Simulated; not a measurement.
System: AlNH₅F, charge 0, singlet. AlNH5F (SMILES N.[F][AlH2]).
B3LYP-D3(BJ)/def2-TZVP minimum from the program:
```xyz
8

Al    -0.4114    -0.1765     0.5413
H      0.3133    -0.9895     1.6969
H     -1.9258    -0.4708     0.1650
F      0.0817     1.4242     0.3627
N      0.5687    -0.8741    -1.1268
H      0.2294    -0.3895    -1.9535
H      0.4512    -1.8723    -1.2762
H      1.5638    -0.6825    -1.0451
```
Charge 0, spin multiplicity 1.

Quantity: atomisation energy (electronic, to ground-state atoms), in kcal/mol. Radicals and triplets start from unrestricted determinants; spin-orbit coupling is neglected. CBS(X,Y): correlation extrapolated as X^-3, Hartree-Fock from the larger set. A bracket is a step between two methods taken in the basis named. Functionals run without relativity, which enters their misses. Double hybrids freeze cores in their MP2 part. 'core' is core correlation in cc-pwCVTZ (1s frozen past Ne), 'X2C' scalar relativity in cc-pVTZ-DK, both at CCSD(T). For partners of very few electrons the exact lower level stands in for a higher one.

CCSD(T)/CBS(cc-pV(T+d)Z,cc-pV(Q+d)Z) + [CCSDT(Q) - CCSD(T)]/cc-pV(D+d)Z + core + X2C gives 617.5 kcal/mol.

### Question
What does PBE/def2-TZVPD give here, and how do the other levels compare?

### Answer
PBE gives 609.5 kcal/mol, 8.0 kcal/mol below it. Differences of the others: r2SCAN/def2-TZVPD -8.1; B3LYP/def2-TZVPD -7.8; PBE0/def2-TZVPD -17.1; wB97M-V/def2-TZVPD -3.3; B2PLYP/def2-TZVPD -11.9; CCSD(T)/CBS(cc-pV(T+d)Z,cc-pV(Q+d)Z) + core + X2C -0.4 kcal/mol. Nearer than PBE: B3LYP/def2-TZVPD, wB97M-V/def2-TZVPD, CCSD(T)/CBS(cc-pV(T+d)Z,cc-pV(Q+d)Z) + core + X2C.
